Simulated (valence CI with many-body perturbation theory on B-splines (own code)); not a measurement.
The numbers below are computed, except where a source is named.
# Run record, Sg⁹⁹⁺

Level of theory: relativistic CI+MBPT: five valence electrons over a frozen Dirac-Fock core [He], a basis of 6 s, 6 p, 5 d, 3 f, 1 g functions for each j, with the two-electron term Σ2, Breit, model QED; selected single and double excitations, second order for the rest, scaled by the run's own slope (own B-spline code, finite nucleus).

Command, and the settings that its task file holds:

```sh
python run_cv.py task.json out
```

```
atom Sg  Z=106  mass_number=269  rms_radius_fm=5.9666
core [He]
valence 2s2 2p3
avg = 1
basis = S
breit = 1
cap = 10000
capref = 1200
cscale = 1
de = 0.0
dress = 0
eps = 2e-08
extrap = 1
h = 0.27
hh = 1
l2 = 3
lcore = 6
maxit = 60
n2 = 5
natural = 1
nlev = 20
nno = [3, 3, 3, 2, 1]
nroot = 26
nsp = [3, 3, 2, 1, 0]
pt2 = 1
qed = 1
rpa = 1
s1 = 0
s2 = 1
s3 = 0
screen = 1
tol = 2e-05
whole = 1
```

It took 7.6 s on 1 thread of Arm Neoverse V2 (shared host).

Log. The first blocks belong to the next ion, which gives the ionisation energy. Fields: 2J, parity (1 odd), roots, reference size, generating configurations, candidates as configurations/state functions, variational space P, stored matrix elements, Davidson steps; e2 is the range of second-order energies in hartree. The first line gives the box (bohr), its intervals, the orbitals and the steps of their self-consistent field. Window is the range of levels sought, series limit the energy at which the first omitted orbital would enter, core excitation an estimate of the first excitation out of the core, left out the lowest levels not solved, and shifts from estimates the range by which levels moved from their first estimate, all in cm⁻¹.

```
rmax 0.6 intervals 50 orbitals 36 references ['2s2 2p3', '2s 2p4', '2p5'] scf 2 t 0.3
2J=0 par=0 roots 2 ref 28 generators 3 cand 1153/1578 P 715/999 nnz 0 it 0
2J=0 par=0 roots 2 ref 28 generators 3 cand 464/607 P 922/1313 nnz 0 it 4
   second order: generators 4 cand 257/293 e2 -0.00000 -0.00000
reference levels 474, estimated 215, window 206861160 1/cm; series limit 240760025, core excitation 1086781856
2J=3 par=1 roots 10 ref 87 generators 8 cand 5148/25638 P 1121/3745 nnz 1.3e+06 it 5
2J=3 par=1 roots 10 ref 87 generators 8 cand 4851/24569 P 2322/9995 nnz 7.2e+06 it 5
   second order: generators 13 cand 6062/45022 e2 -0.00588 -0.00186
2J=5 par=1 roots 4 ref 72 generators 4 cand 4251/25461 P 1028/3596 nnz 1.3e+06 it 5
2J=5 par=1 roots 4 ref 72 generators 7 cand 6119/48258 P 2109/10000 nnz 8.1e+06 it 5
   second order: generators 8 cand 5549/50428 e2 -0.00349 -0.00198
2J=1 par=1 roots 7 ref 58 generators 7 cand 4732/18005 P 1406/3576 nnz 9.6e+05 it 5
2J=1 par=1 roots 7 ref 58 generators 7 cand 4328/16984 P 3049/9990 nnz 6.5e+06 it 5
   second order: generators 13 cand 5547/26942 e2 -0.00256 -0.00025
2J=5 par=0 roots 6 ref 52 generators 6 cand 5232/30284 P 1072/3572 nnz 1.4e+06 it 5
2J=5 par=0 roots 6 ref 52 generators 6 cand 4932/29264 P 2226/9998 nnz 7.5e+06 it 5
   second order: generators 11 cand 6808/62455 e2 -0.00775 -0.00335
2J=1 par=0 roots 8 ref 48 generators 8 cand 4725/17942 P 1385/3564 nnz 1.1e+06 it 5
2J=1 par=0 roots 8 ref 48 generators 8 cand 4335/16925 P 3091/9999 nnz 6.5e+06 it 5
   second order: generators 13 cand 5299/25242 e2 -0.00326 -0.00030
2J=3 par=0 roots 9 ref 64 generators 6 cand 5191/25710 P 994/3587 nnz 1.4e+06 it 8
2J=3 par=0 roots 9 ref 64 generators 6 cand 4930/24687 P 2279/9994 nnz 7.4e+06 it 8
   second order: generators 10 cand 5165/36075 e2 -0.00557 -0.00329
2J=7 par=1 roots 1 ref 44 generators 1 cand 1111/5502 P 846/3554 nnz 1.3e+06 it 5
2J=7 par=1 roots 1 ref 44 generators 1 cand 952/4487 P 1188/5686 nnz 4.8e+06 it 5
   second order: generators 3 cand 2943/31009 e2 -0.00003 -0.00003
left out: unestimated 285590811, estimated 227748708, shifts from estimates -111 to 333
operators 0.1
```

The Davidson iterations converged.

The last digits are not significant, and no measured levels were compared; by estimate large intervals hold to a few tenths of a per cent, small ones and those within an open d or f shell to about a per cent. Among the levels kept, up to 1700 cm⁻¹ of a level comes from second order outside the variational space, and about a tenth of that is noise between levels of different J, which matters for small intervals.

```yaml
Valence_energy: -8102.317 hartree
Ionisation_energy: "36063 eV (NIST: 36100 ± 500 eV (theoretical))"
Reference_configurations_for_the_orbitals: 2s2 2p3, 2s 2p4, 2p5
Radial_orbitals: 36
Box_radius: 0.5837 bohr
Largest_variational_space: 10000
Lowest_levels: (2s^2 2p1/2^2 2p3/2) J=3/2 0.00, (2s^2 2p1/2 2p3/2^2) J=3/2 66116, (2s^2 2p1/2 2p3/2^2) J=5/2 66238, (2s^2 2p1/2 2p3/2^2) J=1/2 67068, (2s 2p1/2^2 2p3/2^2) J=5/2 71087, (2s 2p1/2^2 2p3/2^2) J=1/2 72575, (2s 2p1/2^2 2p3/2^2) J=3/2 72597, (2s^2 2p3/2^3) J=3/2 133580, (2s 2p1/2 2p3/2^3) J=3/2 [a] 137760, (2s 2p1/2 2p3/2^3) J=5/2 138070, (2s 2p1/2 2p3/2^3) J=3/2 [b] 139160, (2s 2p1/2 2p3/2^3) J=1/2 139180, (2s^2 2p1/2^2 3s) J=1/2 140260, (2s^2 2p1/2^2 3p1/2) J=1/2 141770 × 10³ cm⁻¹
```

Levels are named by their leading jj configuration (3d3/2^4 stands for four electrons in 3d with j = 3/2), which in mixed levels can hold well under half, so a name can repeat and another be missing. Letters in brackets count levels of one name in rising energy.
